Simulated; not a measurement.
The numbers below are computed, except where a source is named.
All-electron atom: Au+ in [Kr] 4d10 4f14 5s1.5 5p6 5d10 5f0.5 (fractional occupations, a model configuration).

Level of theory: scalar-relativistic Kohn-Sham, LDA (Slater exchange, Perdew-Wang correlation), spin-unpolarised, spherical densities, finite nucleus; Fermi nuclear charge, rms radius 5.4371 fm (a radial shooting solver on a logarithmic mesh with Libxc functionals).

Energy parts (eV):
| part | energy |
|---|---|
| total | -516869.15 |
| kinetic | 577814.07 |
| electron-nucleus | -1284888.29 |
| Hartree | 199762.50 |
| exchange-correlation | -9557.43 |

Orbitals (lengths in bohr, moments of r in powers of bohr; <r^-3> diverges for s and p1/2; r(90%) holds 90 % of the orbital's charge):
| orbital | occ. | eigenvalue (eV) | <r^4> | <r^-3> | <r> | r(90%) |
|---|---|---|---|---|---|---|
| 1s | 2 | -80692.80 | 4.258e-07 | - | 0.01688 | 0.0309 |
| 2s | 2 | -14252.75 | 0.00006240 | - | 0.07118 | 0.111 |
| 2p | 6 | -12333.37 | 0.00005056 | 25460 | 0.06426 | 0.105 |
| 3s | 2 | -3375.669 | 0.002258 | - | 0.1840 | 0.270 |
| 3p | 6 | -2818.658 | 0.002478 | 5821 | 0.1852 | 0.277 |
| 3d | 10 | -2221.257 | 0.001904 | 723.8 | 0.1677 | 0.260 |
| 4s | 2 | -744.2057 | 0.05066 | - | 0.4074 | 0.584 |
| 4p | 6 | -561.3963 | 0.06772 | 1404 | 0.4338 | 0.629 |
| 4d | 10 | -341.4756 | 0.09365 | 152.6 | 0.4585 | 0.684 |
| 5s | 1.5 | -123.5067 | 1.332 | - | 0.9235 | 1.32 |
| 4f | 14 | -97.1101 | 0.1850 | 29.45 | 0.4979 | 0.799 |
| 5p | 6 | -74.5733 | 2.506 | 241.9 | 1.066 | 1.55 |
| 5d | 10 | -20.5566 | 13.45 | 14.44 | 1.517 | 2.35 |
| 6s | 0 | -16.9178 | 75.68 | - | 2.500 | 3.64 |
| 6p | 0 | -9.3955 | 252.8 | 19.28 | 3.318 | 4.92 |
| 6d | 0 | -3.6082 | 4502 | 0.4850 | 6.850 | 10.3 |
| 5f | 0.5 | -2.0273 | 21270 | 0.002745 | 10.52 | 15.0 |
| 6f | 0 | -1.0177 | 177400 | 0.002346 | 17.44 | 25.3 |

The highest occupied level is 5f at -2.027 eV. The configuration is held as typed, so some empty levels lie below it. The electron density at the nucleus is 2.291e+06 e/bohr^3 (large components only).

Time and hardware: the run behind this took 0.17 s of wall time on one thread (processor not recorded).
